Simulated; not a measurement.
Input (CCSD(T)/aug-cc-pVDZ):

Input:
```yaml
crystal:
  periodic: [false, false, false]
  atoms:
    - {symbol: C, position_ang: [1.24889928, 0.11989250, 0.43704499]}
    - {symbol: C, position_ang: [0.09848013, 0.00945395, 0.03446254]}
    - {symbol: C, position_ang: [-1.16217014, -0.11156663, -0.40669463]}
    - {symbol: H, position_ang: [2.25840526, 0.21680359, 0.79031569]}
    - {symbol: H, position_ang: [-1.65635077, 0.71686991, -0.91200534]}
    - {symbol: H, position_ang: [-1.71331014, -1.04035242, -0.26718776]}
basis:
  gaussian:
    orbitals: aug-cc-pVDZ
total_charge: 1
magnetization: {spin_polarized: false}
correlation: {method: ccsd_t, electrons: outside_noble_gas}
output: {forces: true}
```

Output:

```
WARN dft: RAYON_NUM_THREADS=1 ignored (pool sized by the plan → 1); use --threads N
Functional definition: HF
integrals: 0.12 GiB planned
969 factors; integrals over basis functions are off by at most 1.3e-3 eV
mean field: 0.22 GiB planned
mean field evaluation 1: about -3125.2458 eV, gradient 3.2e1 eV
mean field evaluation 2: about -3125.2459 eV, gradient 3.2e1 eV
mean field evaluation 4: about -3128.1822 eV, gradient 4.0e0 eV
mean field evaluation 8: about -3128.2410 eV, gradient 2.2e-1 eV
mean field evaluation 16: about -3128.2315 eV, gradient 1.4e0 eV
mean field -3128.24193230 eV, -114.9607706136 hartree, gradient 1.4e-6 eV, S^2 0.000000; 0 other end points of the search recorded, 0 dependent functions left out; unrestricted orbitals would lower it
mean field evaluation 32: about -3128.1908 eV, gradient 3.0e0 eV
3 core orbitals not correlated
reference -3128.24193230 eV, -114.9607706136 hartree; 7, 7 occupied and 86, 86 virtual orbitals, 969 factors
densities: 0.52 GiB planned
second order -9.78850449 eV of doubles, -0.00000000 eV of singles
coupled cluster: 0.36 GiB planned
cycle   1  -10.09750704 eV  change   -3.1e-1 eV  update   9.6e-2
cycle   2  -10.46769927 eV  change   -3.7e-1 eV  update   3.2e-2
cycle   3  -10.57050214 eV  change   -1.0e-1 eV  update   1.7e-2
cycle   4  -10.56603498 eV  change    4.5e-3 eV  update   4.6e-3
cycle   5  -10.56483260 eV  change    1.2e-3 eV  update   1.4e-3
cycle   6  -10.56462362 eV  change    2.1e-4 eV  update   4.4e-4
cycle   7  -10.56454741 eV  change    7.6e-5 eV  update   1.9e-4
cycle   8  -10.56456920 eV  change   -2.2e-5 eV  update   9.1e-5
cycle   9  -10.56454598 eV  change    2.3e-5 eV  update   4.3e-5
cycle  10  -10.56454274 eV  change    3.2e-6 eV  update   1.4e-5
cycle  11  -10.56454969 eV  change   -6.9e-6 eV  update   5.8e-6
cycle  12  -10.56454978 eV  change   -9.7e-8 eV  update   1.4e-6
perturbative correction -0.51913461 eV, -0.0190778449 hartree
the calculation of the forces begins
Total energy: -3139.32561669 eV, -115.3680885022 hartree
Atom 0 at     1.248899     0.119892     0.437045 Å, force     2.207983     0.211963     0.772671 eV/Å
Atom 1 at     0.098480     0.009454     0.034463 Å, force    -1.130531    -0.108529    -0.395623 eV/Å
Atom 2 at    -1.162170    -0.111567    -0.406695 Å, force    -1.169563    -0.112276    -0.409282 eV/Å
Atom 3 at     2.258405     0.216804     0.790316 Å, force     0.497984     0.047806     0.174267 eV/Å
Atom 4 at    -1.656351     0.716870    -0.912005 Å, force    -0.191544     0.331991    -0.199990 eV/Å
Atom 5 at    -1.713310    -1.040352    -0.267188 Å, force    -0.214330    -0.370954     0.057957 eV/Å
Dipole moment:    -0.072527    -0.006963    -0.025380 e Å
```
